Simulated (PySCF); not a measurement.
Order these species by their calculated properties.

Each SMILES stands for a single optimised conformer of the isolated species, non-relativistic unless stated. Electronic properties by PySCF.

The conformers computed, where there is a choice (atom-mapped SMILES and torsion angles):
- `[CH2:1]=[CH:2]/[C:3]([F:4])=[C:5](\[F:6])[CH:7]=[CH2:8]`: C1–C2–C3–F4 0°, C3–C5–C7–C8 180°
- `[F:1][C:2]([F:3])=[CH:4][C:5]1=[CH:6][CH2:7][CH2:8]1`: C2–C4–C5–C6 180°
- `[CH2:1]=[C:2]([F:3])/[CH:4]=[CH:5]/[CH:6]=[CH:7]\[F:8]`: C1–C2–C4–C5 180°, C4–C5–C6–C7 180°
- `[CH2:1]=[CH:2]/[CH:3]=[CH:4]/[CH:5]=[C:6]([F:7])[F:8]`: C1–C2–C3–C4 180°, C3–C4–C5–C6 180°

The conformers of `F[C@]12C=C[C@](F)(C1)C2` and `FC1=C[C@@H]2C[C@]2(F)C1` aren't listed.

Problem. Rank by dipole moment, lowest first (CAM-B3LYP/def2-SVPD at GFN2-xTB geometries).
A. `C#C[C@]1(F)C[C@@H](F)C1`
B. `FC1=C(F)CCC=C1`
C. `FC(F)=CC1=CCC1`
D. `FC1=C(F)CC=CC1`
E. `C=C/C(=C(/C=C)F)F`

Solution. E (0.00 D), C (1.54 D), A (2.30 D), D (3.14 D), B (3.30 D).

Problem. Rank by lowest singlet excitation, highest first (TDDFT CAM-B3LYP/def2-SVPD at GFN2-xTB geometries).
A. `C=C(F)/C=C/C=C\F`
B. `FC(F)=CC1=CCC1`
C. `C=C/C(F)=C(\F)C=C`
D. `[C@]12(C=C[C@](C2)(C1)F)F`
E. `C(=C)/C=C/C=C(F)F`
F. `FC1=C[C@@H]2C[C@]2(F)C1`

Solution. F (6.43 eV), D (6.28 eV), B (5.76 eV), E (5.01 eV), A (4.90 eV), C (4.75 eV).

Problem. Rank by HOMO–LUMO gap, highest first (CAM-B3LYP/def2-SVPD at GFN2-xTB geometries).
A. `C=C/C(F)=C(\F)C=C`
B. `C=C(F)/C=C/C=C\F`
C. `C#C[C@]1(F)C[C@@H](F)C1`
D. `[C@]12(C=C[C@](C2)(C1)F)F`
E. `FC1=C(F)CCC=C1`
F. `FC(F)=CC1=CCC1`
G. `FC1=C(F)CC=CC1`

Solution. C (10.64 eV), G (9.59 eV), D (9.47 eV), F (8.13 eV), E (7.83 eV), B (6.99 eV), A (6.86 eV).

Problem. Give the two extremes of that set in kcal/mol.

Solution. `C=C/C(F)=C(\F)C=C`: 158 kcal/mol; `C#C[C@]1(F)C[C@@H](F)C1`: 245 kcal/mol.

Problem. Rank by smallest rotational constant, highest first (GFN2-xTB).
A. `C=C/C(F)=C(\F)C=C`
B. `FC1=C(F)CC=CC1`
C. `C=C(F)/C=C/C=C\F`
D. `C=C/C=C/C=C(F)F`

Solution. B (1.253 GHz), A (0.993 GHz), C (0.728 GHz), D (0.643 GHz).

Problem. Rank by electronic spatial extent ⟨r²⟩ about the centre of nuclear charge, highest first (CAM-B3LYP/def2-SVPD at GFN2-xTB geometries).
A. `C#C[C@]1(F)C[C@@H](F)C1`
B. `C=C/C=C/C=C(F)F`
C. `FC1=C(F)CC=CC1`
D. `C=C(F)/C=C/C=C\F`
E. `C=C/C(F)=C(\F)C=C`

Solution. B (1594 bohr²), D (1417 bohr²), E (1115 bohr²), A (960 bohr²), C (888 bohr²).

Problem. Rank by lowest triplet excitation (Tamm–Dancoff), highest first (TDA CAM-B3LYP/def2-SVPD at GFN2-xTB geometries).
A. `FC1=C(F)CC=CC1`
B. `C=C/C(F)=C(\F)C=C`
C. `F[C@]12C=C[C@](F)(C1)C2`
D. `FC1=C(F)CCC=C1`
E. `C=C(F)/C=C/C=C\F`
F. `FC1=C[C@@H]2C[C@]2(F)C1`

Solution. A (4.47 eV), F (4.16 eV), C (3.84 eV), D (2.91 eV), E (2.55 eV), B (2.43 eV).

Run times: 9 timed runs behind this (TDDFT CAM-B3LYP/def2-SVPD; inputs of 14 atoms) took 40 to 81 s of wall time each (median 44 s), on one thread of various Arm Neoverse processors. The hosts were shared with other jobs, which can slow a run.
